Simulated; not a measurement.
Results of a calculation; reference values are marked as such.
Species: Es86+. Configuration: [Ne] 3s2 3p1 (the NIST ground configuration).

Level of theory: Dirac Kohn-Sham, PBE, spin-unpolarised, spherical densities, finite nucleus; open shells fill j = l - 1/2 first; Fermi nuclear charge, rms radius 5.85 fm (estimated from 0.836 A^(1/3) + 0.57 fm) (a radial shooting solver on a logarithmic mesh with Libxc functionals).

Energy parts (eV):
total: -632073.05
kinetic: 869425.66
electron-nucleus: -1537392.30
Hartree: 42218.95
exchange-correlation: -6325.36

Orbitals (lengths in bohr, moments of r in powers of bohr):
| orbital | occ. | eigenvalue (eV) | <r> | <r^2> | <r^4> | small-component weight |
|---|---|---|---|---|---|---|
| 1s1/2 | 2 | -147539.3 | 0.01220 | 0.0002113 | 1.310e-07 | 1.51e-01 |
| 2s1/2 | 2 | -35156.60 | 0.04978 | 0.003006 | 0.00001623 | 3.69e-02 |
| 2p1/2 | 2 | -34435.21 | 0.03977 | 0.002024 | 8.952e-06 | 3.71e-02 |
| 2p3/2 | 4 | -28746.82 | 0.05065 | 0.003119 | 0.00001890 | 3.06e-02 |
| 3s1/2 | 2 | -14231.94 | 0.1229 | 0.01740 | 0.0004519 | 1.46e-02 |
| 3p1/2 | 1 | -13971.81 | 0.1138 | 0.01521 | 0.0003622 | 1.46e-02 |
| 3p3/2 | 0 | -12399.64 | 0.1301 | 0.01966 | 0.0005884 | 1.28e-02 |
| 3d3/2 | 0 | -12095.64 | 0.1100 | 0.01402 | 0.0003277 | 1.25e-02 |
| 3d5/2 | 0 | -11764.08 | 0.1148 | 0.01515 | 0.0003755 | 1.21e-02 |
| 4s1/2 | 0 | -7573.391 | 0.2310 | 0.06045 | 0.005064 | 7.70e-03 |

The highest occupied level is 3p1/2 at -13971.8 eV. The density falls to 0.001 e/bohr^3 at r = 0.38 bohr. The electron density at the nucleus is 1.112e+07 e/bohr^3. Summed over all electrons, <r^2> = 0.07297 bohr^2, which gives a Langevin (diamagnetic) susceptibility term of -0.0578 x 10^-6 cm^3/mol. For comparison, the ionisation energy in NIST's Atomic Spectra Database is 14030 eV (theoretical). In exact Kohn-Sham theory the highest level is minus the ionisation energy, but local and semilocal functionals leave it too shallow, through self-interaction and a potential that decays too fast; potentials with the right tail come closer.

Beside tabulated values, note that spin-unpolarised runs miss the spin-polarisation part of the exchange energy of open shells.

Time and hardware: the run behind this needed 0.06 s of wall time on one thread (processor not recorded).
